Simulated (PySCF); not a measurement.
Molecule: SMILES C(CCC)[N+](=O)[O-], C$_{4}$H$_{9}$NO$_{2}$.

Cartesian coordinates in Å; atom numbers follow the order of the lines, from 1:
```xyz
16

C    -1.6932    0.5092    0.6492
C    -0.8956   -0.7677    0.4308
C     0.0451   -0.7343   -0.7705
C     1.0568    0.3980   -0.7474
N     1.8774    0.3353    0.5016
O     1.8209    1.2768    1.2584
O     2.5294   -0.6685    0.6724
H    -2.2550    0.7944   -0.2555
H    -1.0422    1.3528    0.9263
H    -2.4205    0.3837    1.4650
H    -0.3109   -0.9993    1.3384
H    -1.5810   -1.6209    0.2993
H     0.5930   -1.6864   -0.8428
H    -0.5329   -0.6265   -1.7042
H     0.5962    1.3921   -0.7575
H     1.7703    0.3105   -1.5787
```

Geometry PBE0-D3(BJ)/def2-SVP throughout; GIAO in PySCF 2.14.0 with density-fitted response routines, gas phase, one conformer, non-relativistic; equivalent atoms averaged; functional PBE0.

A run gave: C4 69.5, C3 28.1, C2 18.1, C1 11.7, N5 371.1, O6/O7 597.0, H15/H16 4.09, H13/H14 1.92, H8/H9/H10 1.06 ppm (shifts δ (against TMS, NH3, H2O at the same level)).

Problem. Which basis set was used in that run?
A. 6-311+G(2d,p)
B. 6-31G
C. STO-3G
D. 6-31G*

Solution. D. N5 tells them apart best: 6-31G* gives 371.1, 6-311+G(2d,p) gives 407.1, STO-3G gives 193.6, 6-31G gives 391.2 ppm.

Wall time of the runs with 16 atoms in the input: PBE0/STO-3G NMR shielding, 3.7 s; PBE0/6-31G NMR shielding, 7.4 s; PBE0/6-31G* NMR shielding, 9.6 s; PBE0/6-311+G(2d,p) NMR shielding, 34 s. They ran on one thread of Intel Xeon 6975P-C. Each time covers all that its run computed. The hosts were shared with other jobs.
